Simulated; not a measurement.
Reaction (silylene formation by 1,1-elimination): `C[SiH](N)Cl` → `C[Si]Cl` + NH₃

Gas-phase electronic energies from the program, PBE0-D4/def2-TZVP geometries. CCSD(T)/CBS is the MP2 limit (def2-TZVPP, def2-QZVPP) plus CCSD(T) − MP2 in def2-TZVPP, frozen cores. This one scheme is used for every species. One conformer a species, not always the lowest.

`C[SiH](N)Cl`:

Cartesian coordinates in Å:
```
C -1.057 0.880 0.307
Si 0.619 0.160 -0.016
N 0.464 -1.358 -0.778
Cl 1.609 0.085 1.813
H -0.970 1.845 0.810
H -1.600 1.019 -0.631
H -1.642 0.219 0.953
H 1.478 1.001 -0.880
H -0.178 -2.043 -0.410
H 1.278 -1.807 -1.168
```

`C[Si]Cl`:

Z-matrix (Å, degrees):
```
C
Si 1 1.887
H 1 1.093 2 111.6
H 1 1.096 2 110.2 3 121.2
H 1 1.096 2 110.2 3 -121.3
Cl 2 2.093 1 98.3 3 179.9
```

NH₃:

```xyz
4

N     0.021   -0.052   -0.276
H    -0.742    0.581   -0.070
H    -0.144   -0.899    0.253
H     0.865    0.370    0.093
```

| species | MP2/CBS(def2) energy (Eh) |
| --- | --- |
| `C[SiH](N)Cl` | -845.24984 |
| `C[Si]Cl` | -788.65701 |
| NH₃ | -56.48866 |

Task: Work out ΔE.

Result: ΔE = (-788.65701) + (-56.48866) − (-845.24984) = 0.10417 Eh = +65.4 kcal/mol. CCSD(T)/CBS gives +61.1 kcal/mol.

Task: What do rigid-rotor, harmonic-oscillator terms from PBE0-D4/def2-TZVP frequencies (298.15 K, 1 bar) make of the CCSD(T)/CBS value? (Estimate.)

Result: The calculation gave: ΔZPE = -1.5 kcal/mol, ΔH = +60.8 kcal/mol, ΔS = 159 J/(mol·K), ΔG = +49.5 kcal/mol.

Largest T1 diagnostic among the species: 0.012.

Leaving LDA and LC-ωPBE aside and taking each functional with its dispersion term where it has one, the values, not all of them listed here, spread over 10.7 kcal/mol, from BLYP-D4 to r2SCAN0-D4. LDA lies +8.6 kcal/mol from PBE without D4. From PBE to PBE0 (25 % exact exchange), in def2-TZVPP and without D4, ΔE moves by +4.3 kcal/mol. At CCSD(T), def2-SVP lies −3.5 kcal/mol from the extrapolated value and def2-TZVPP −1.0 kcal/mol.

Wall times of runs on species here (4 to 10 atoms): LC-wPBE/def2-TZVPP single point, 0.75 s on 2 threads; PBE0-D4/def2-TZVPP single point (3 runs), 0.46 to 4.4 s each on 2 threads; CCSD(T)/def2-QZVPP single point, 10 s on 2 threads; PBE0-D4/def2-TZVP vibrational analysis (3 runs), 7.5 to 95 s each on 2 threads, plus one NVIDIA H100 GPU for one of the runs. The processor was AMD EPYC 7R13 (where recorded). Some hosts and some GPUs were shared, so the times are rough. The program was a development build.
